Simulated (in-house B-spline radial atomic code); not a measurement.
A radial electron density 4πr²n(r) was computed for an atom or ion in its tabulated ground configuration with a B-spline radial code for spherical atoms; method: Dirac-Hartree-Fock, average of configuration. Columns: r (bohr), 4πr²n(r) (electrons per bohr), bar.

```
0.000336    4.932 #
0.000418    6.804 ##
0.000519    9.295 ##
0.000646    12.65 ###
0.000803    17.06 ####
0.000998    22.81 ######
 0.00124    30.18 #######
 0.00154    39.45 ##########
 0.00192    51.09 #############
 0.00239    64.88 ################
 0.00297    80.53 ####################
 0.00369    97.38 ########################
 0.00459    114.2 ############################
  0.0057    128.8 ################################
 0.00709      139 ##################################
 0.00881    142.7 ###################################
   0.011    139.3 ##################################
  0.0136    131.7 #################################
  0.0169    125.4 ###############################
  0.0211    127.9 ################################
  0.0262    142.9 ###################################
  0.0326    164.5 #########################################
  0.0405    177.9 ############################################
  0.0503    171.1 ##########################################
  0.0626    151.3 #####################################
  0.0778    144.1 ####################################
  0.0967    160.7 ########################################
    0.12    172.9 ###########################################
    0.15    147.9 #####################################
   0.186    111.8 ############################
   0.231    109.8 ###########################
   0.287    124.7 ###############################
   0.357    106.4 ##########################
   0.444    65.43 ################
   0.552    43.35 ###########
   0.687    37.72 #########
   0.854    28.41 #######
    1.06    17.62 ####
    1.32    11.73 ###
    1.64    8.027 ##
    2.04    4.066 #
    2.54    1.264 
    3.15   0.2244 
    3.92  0.01901 
    4.88 0.0006673 
    6.06 8.415e-06
```

(1) Which atom or ion is it?
A. U5+
B. U4+
C. U6+
D. Th5+

## Answers

(1) A. The area under the curve, ∫4πr²n dr = ∫r·4πr²n d(ln r) on this logarithmic grid, is 87 electrons, which only this option has. The configuration is [Rn] 5f1.

A run of the calculation behind this needed 1.4 s (wall time) on one thread (processor not recorded).
